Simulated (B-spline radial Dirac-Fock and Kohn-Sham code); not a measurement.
**Binding energies of Cm⁷⁶⁺**

System: Cm⁷⁶⁺ in the configuration [Ar] 3d2; nuclear rms radius 5.8153 fm (A = 247).

Input file task.json (cfg lists n, l and occupation; rrms is the nuclear radius in fm):

```json
{"items": [{
  "Z": 96,
  "q": 76,
  "cfg": [[1, 0, 2], [2, 0, 2], [2, 1, 6], [3, 0, 2], [3, 1, 6], [3, 2, 2]],
  "A": 247,
  "rrms": 5.8153,
  "do": ["binding"]
}]}
```

Launch: `python xray_run.py task.json out`

These are calculated numbers from an atomic code on a B-spline grid; the model is relaxed Dirac-Fock hole states (ΔSCF) with Breit and QED corrections and a finite nucleus. Correlation energy is missing from these numbers. Energies are counted from the vacuum level.

All terms are in eV, carry their sign (relaxation lowers the binding energy) and add up to the binding energy; ⟨r⟩ is the mean radius of the orbital in the initial state.

```csv
subshell,−ε (Koopmans),relaxation,Gaunt,retardation,self-energy,vacuum polarisation,binding energy,⟨r⟩ (bohr)
K (1s),135727.1,-46.38,-618.76,60.18,-407.50,108.43,134823.1,0.013
L1 (2s),31053.2,-11.82,-77.01,5.90,-69.86,18.01,30918.4,0.053
L2 (2p1/2),30233.3,-15.82,-124.60,9.80,-8.08,2.54,30097.1,0.042
L3 (2p3/2),25422.8,-11.44,-75.40,17.81,-6.96,-0.45,25346.4,0.053
M1 (3s),12023.2,-1.60,-19.00,1.90,-18.30,4.71,11990.9,0.132
M2 (3p1/2),11683.7,-2.09,-30.38,2.64,-2.86,0.78,11651.8,0.123
M3 (3p3/2),10421.0,-1.45,-18.92,5.11,-2.36,-0.12,10403.2,0.139
"M4,5 (3d)",9876.4,-1.96,-10.53,2.06,0.32,-0.14,9866.1,0.123
```

For the deepest level, K (1s), the Breit terms make up -0.414 % of the binding energy, QED -0.222 % and orbital relaxation -0.034 %.

Spin-orbit splittings: 2p 4750.7 eV, 3p 1248.6 eV.

Going to the tabulated ground configuration of the next ion removes an electron from M4,5 (3d), computed at 9866.1 eV. NIST lists 10020 ± 110 eV as the ionisation energy of this species (theoretical), +153.88 eV from the computed value. Where a p, d or f shell is open in either ion the computed value averages over both j values and all terms, while the table refers to the lowest levels; that difference holds spin-orbit splitting (largest in heavy or highly charged ions), term energies where several electrons share open shells, and correlation, and it can reach 10 % or more.
